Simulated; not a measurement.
Consider the formal exchange of groups at the Se–Si bond: `N[SiH](F)[SeH]` + `[SiH3]C=S` → `S=C[SiH2][SeH]` + `N[SiH2]F`.

Isolated molecules relaxed with PBE0-D4/def2-TZVP; ΔE leaves out vibrations. CBS: MP2 limit from def2 TZ/QZ plus the TZ coupled-cluster correction, frozen cores. DFT in def2-TZVPP. For Se outer-core shells are correlated without core-valence functions, which leaves a few kJ/mol of doubt a bond. Scalar relativity is left out up to krypton. One conformer a species, not always the lowest.

```json
{"level": "PBE0-D4", "ΔE (eV)": "-0.02"}
{"level": "r2SCAN", "ΔE (eV)": "-0.01"}
{"level": "HF/def2-QZVPP", "ΔE (eV)": "-0.02"}
{"level": "MP2/CBS(def2)", "ΔE (eV)": "-0.05"}
```

Task: What does CCSD(T)/CBS give? (Estimate.)

Result: Computed: -0.03 eV. The listed levels differ from it by 0.01, 0.02, 0.01, -0.02 eV.

Largest T1 diagnostic among the species: 0.015.

CCSD(T)/CBS has its own doubt, a few kJ/mol and more with outer-core shells, so smaller differences from it don't rank the levels.

Wall-clock times of runs on species here (7 to 8 atoms): PBE0-D4/def2-TZVPP single point (4 runs), 1.8 to 3.2 s each; CCSD(T)/def2-TZVPP single point (4 runs), 21 to 99 s each. They ran on 2 to 4 threads of Arm Neoverse V1 (where recorded). Some hosts were shared, and the program was a development build.
